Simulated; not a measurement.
System: SnClF, charge 0, singlet. SnClF (SMILES [Cl][Sn][F]).
B3LYP-D3(BJ)/def2-TZVP minimum from the program:
```
Sn
F 1 1.9514
Cl 1 2.3849 2 97.36
```
Charge 0, spin multiplicity 1.

Total energies in def2-TZVPP, 18 correlated electrons, 15 frozen orbitals. Radicals and triplets start from unrestricted determinants; spin-orbit coupling is neglected. Correlated methods leave the cores frozen (noble-gas shells, and filled d and f shells in the p block). Past Kr the def2 sets carry scalar-relativistic core potentials. Spin-orbit terms, left out, reach several kcal/mol for Br and I, and more for heavier atoms.

| method | program | energy (Eh) | minus CCSDT(Q) (mEh) |
|---|---|---|---|
| HF | unnamed code | -772.45061 | 563.84 |
| MP2 | unnamed code | -772.97324 | 41.22 |
| CCSD | unnamed code | -772.99228 | 22.17 |
| CCSD(T) | unnamed code | -773.01259 | 1.87 |
| CCSDT(Q) | unnamed code | -773.01446 | 0.00 |

Rough core times of the program's runs on a shared machine: CCSD(T) under 20 s, CCSDT(Q) 30 min.
